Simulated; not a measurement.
Species: Sg I. Configuration: [Rn] 5f13 6d4 7s2 7p1 (not the ground configuration). Calculated with a radial shooting solver on a logarithmic mesh with Libxc functionals: scalar-relativistic Kohn-Sham, PBEsol, spin-unpolarised, spherical densities, point nucleus.

Normalised radial functions P(r) = r R(r), r in bohr:

```
   r/bohr * 5d (the largest magnitude, 1.42, reaches the edge; | marks zero)
0.0005596                             *
0.0009117                             *
 0.001497                             *
 0.002458                             *
 0.004005                             *
 0.006577                             *
   0.0108                             |*
  0.01774                             | *
  0.02889                             |   *
  0.04744                             |        *
  0.07791                             |          *
   0.1269                             |*
   0.2084             *               |
   0.3422                             *
    0.562                             |                          *
   0.9156                             |                *
    1.503                             | *
    2.469                             *
    4.022                             *
    6.605                             *
    10.85                             *
```

5d: eigenvalue -203.09 eV, 2 radial nodes at r = 0.129, 0.341 bohr, <r> = 0.660 bohr, 90 % of the charge inside 0.953 bohr.

Time and hardware: the calculation behind this took 0.3 s of wall time on one thread (processor not recorded).
